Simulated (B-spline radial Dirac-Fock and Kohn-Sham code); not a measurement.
Level of theory: multi-electron Dirac-Fock with separately optimised hole states, Breit and Lamb-shift corrections added in first order; an atomic code on a B-spline grid. Free neutral atoms.

Task: Order these X-ray lines by photon energy, lowest first.
A. Ge Kα1
B. Se Kβ3
C. Np Lβ7
D. Ir Lγ5
E. Re Lβ1
F. Pt Lβ1

Result: A (9885.6 eV), E (10008.8 eV), F (11070.2 eV), D (12127.5 eV), B (12486.2 eV), C (17266.1 eV).

Values without a named source are computed, but for edge energies of neutral atoms, which are taken from tables.
